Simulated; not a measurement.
The numbers below are computed, except where a source is named.
The gallium ion Ga4+, 27 electrons, occupied as [Ar] 3d9 (the NIST ground configuration).

Code: a radial shooting solver on a logarithmic mesh with Libxc functionals. Model: Dirac Kohn-Sham, PBE, spin-unpolarised, spherical densities, point nucleus; open shells fill j = l - 1/2 first.

Energy parts (Ry):
part                       energy
total                 -3879.08806
kinetic                3956.47893
electron-nucleus      -9244.68094
Hartree                1556.98989
exchange-correlation   -147.87594

Orbitals (lengths in bohr, moments of r in powers of bohr):
orbital	occ.	eigenvalue (Ry)	<r>	<r^4>	<r^2>	small-component weight
1s1/2	2	-756.0564	0.04860	0.00002599	0.003178	1.25e-02
2s1/2	2	-97.12121	0.2176	0.005430	0.05590	2.41e-03
2p1/2	2	-86.47515	0.1883	0.003842	0.04355	2.40e-03
2p3/2	4	-84.44247	0.1918	0.004085	0.04506	2.36e-03
3s1/2	2	-15.14040	0.6469	0.3737	0.4824	5.52e-04
3p1/2	2	-11.68506	0.6635	0.4604	0.5174	5.05e-04
3p3/2	4	-11.41273	0.6736	0.4886	0.5330	4.93e-04
3d3/2	4	-5.58544	0.7416	1.068	0.6906	3.76e-04
3d5/2	5	-5.54806	0.7458	1.091	0.6984	3.73e-04

The highest occupied level is 3d5/2 at -75.485 eV. For comparison, the ionisation energy in NIST's Atomic Spectra Database is 86.0 eV (semi-empirical). In exact Kohn-Sham theory the highest level is minus the ionisation energy, but local and semilocal functionals leave it too shallow, through self-interaction and a potential that decays too fast; potentials with the right tail come closer.

Beside tabulated values, note that spin-unpolarised runs miss the spin-polarisation part of the exchange energy of open shells.

Run time: the run behind this needed 0.12 s (wall time) on one thread of Arm Neoverse N1. The host was shared with other jobs, which can slow a run.
